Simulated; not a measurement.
Species: CH4FGa, charge 0, singlet. CH4FGa (SMILES [CH3][GaH][F]).
B3LYP-D3(BJ)/def2-TZVP minimum from the program:
```xyz
7

Ga    -0.1730    -0.2943     0.0724
H     -0.8658    -1.6402     0.4523
F      1.4439    -0.1410     0.7959
C     -0.7150     1.2399    -1.0248
H     -1.6290     1.6846    -0.6272
H     -0.9209     0.9192    -2.0475
H      0.0735     1.9904    -1.0360
```

Quantity: atomisation energy (electronic, to ground-state atoms), in kcal/mol. Open shells are spin-unrestricted; no spin-orbit coupling. Correlated methods leave the cores frozen (noble-gas shells, and filled d and f shells in the p block). No relativity. CBS(X,Y): correlation extrapolated as X^-3, Hartree-Fock from the larger set. A bracket is a step between two methods taken in the basis named. For partners of very few electrons the exact lower level stands in for a higher one.

CCSD(T)/CBS(cc-pVTZ,cc-pVQZ) + [CCSDT(Q) - CCSD(T)]/cc-pVDZ gives 556.0 kcal/mol.

**Question.** How far off this value is PBE/def2-TZVPD, in which direction, and how far these levels: r2SCAN/def2-TZVPD, B3LYP/def2-TZVPD, PBE0/def2-TZVPD, CCSD(T)/CBS(cc-pVTZ,cc-pVQZ)?

**Answer.** PBE gives 554.6 kcal/mol, 1.4 kcal/mol below it. Differences of the others: r2SCAN/def2-TZVPD -1.6; B3LYP/def2-TZVPD -10.4; PBE0/def2-TZVPD -8.7; CCSD(T)/CBS(cc-pVTZ,cc-pVQZ) -0.5 kcal/mol.
